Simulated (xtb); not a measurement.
The xtb input:
```
$ xtb mol.xyz --gfn 2 --chrg -1 --opt vtight --json

# file mol.xyz
11

C     -0.02063120     0.21566599     1.59821582
C     -0.02490596     0.19624404     0.26803059
H     -0.02768576     1.10725917     2.10548929
H     -0.06135909    -0.66042821     2.07622314
C      0.02880567     1.49812917    -0.62899530
H      0.89411891     1.47177696    -1.22989362
H     -0.89401509     1.50760171    -1.28590069
C     -0.00772952    -1.06755580    -0.59585563
H      0.00961715    -1.89888845     0.09227514
H     -0.87263486    -1.16030781    -1.23991123
H      0.91375456    -1.14742829    -1.24261758
```

Give the HOMO-LUMO gap at the level GFN2-xTB (xtb).

3.85 eV

What is the computed total energy at the end of the optimisation (GFN2-xTB)?

-12.2190 Eh
